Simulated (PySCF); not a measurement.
This PySCF input asks for the NMR shieldings of `C=C/C=C\B(F)F`, C$_{4}$H$_{5}$BF$_{2}$; the geometry comes from GFN2-xTB.

```python
import basis_set_exchange as bse
import numpy as np
from pyscf import gto, dft
from pyscf.prop import nmr

atoms = """
C    -2.244571    0.460452   -0.440892
C    -0.941546    0.455030   -0.164777
C    -0.173181   -0.762352   -0.099451
C     1.143771   -0.850725    0.172425
B     2.134898    0.292187    0.473194
F     3.409191    0.035448    0.725066
F     1.850798    1.584345    0.510611
H    -2.813545    1.372582   -0.488165
H    -2.786573   -0.452942   -0.627907
H    -0.418332    1.380747    0.020095
H    -0.734419   -1.670807   -0.290278
H     1.574707   -1.844652    0.184052
"""
names = dict.fromkeys(["C", "B", "F", "H"], "pcSseg-1")
basis = {el: gto.basis.parse(bse.get_basis(n, elements=[el], fmt="nwchem")) for el, n in names.items()}
mol = gto.M(atom=atoms, basis=basis, charge=0, verbose=0)
mf = dft.RKS(mol, xc="PBE0")
mf.grids.level = 2
mf.grids.alignment = dft.numint.BLKSIZE   # the property module wants whole blocks of grid points
mf.conv_tol = 1e-9
mf.kernel()

calc = nmr.RKS(mf)   # GIAO
C = mf.mo_coeff
Co = C[:, mf.mo_occ > 0]
resp = mf.gen_response(singlet=True, hermi=2)
def vind(x):   # induced exchange potential for any number of trial vectors
    d = np.einsum("pi,xij,qj->xpq", C, 2 * x.reshape(-1, C.shape[1], Co.shape[1]), Co, optimize=True)
    return np.einsum("xpq,pi,qj->xij", resp(d - d.transpose(0, 2, 1)), C, Co, optimize=True).ravel()
mo1, _ = nmr.rhf.solve_mo1(calc, with_cphf=vind)
sigma = calc.kernel(mo1)
for i, s in enumerate(sigma):   # ppm
    print("%2d %-2s %9.2f" % (i, mol.atom_pure_symbol(i), np.trace(s) / 3))
```

**Question.** What are the results?

**Answer.** 
```
 0 C      51.34
 1 C      41.97
 2 C      17.64
 3 C      65.24
 4 B      77.30
 5 F     246.97
 6 F     258.16
 7 H      25.75
 8 H      25.83
 9 H      24.10
10 H      24.34
11 H      26.05
```

These numbers come from an equivalent density-fitted implementation of the same equations, which agrees with the script to about 0.01 ppm for H and up to a few tenths of a ppm for heavy atoms, so last digits may differ.

Size and cost of the density-fitted run: 144 basis functions, 27 s wall time on 1 thread of an x86-64 server CPU, shared host.
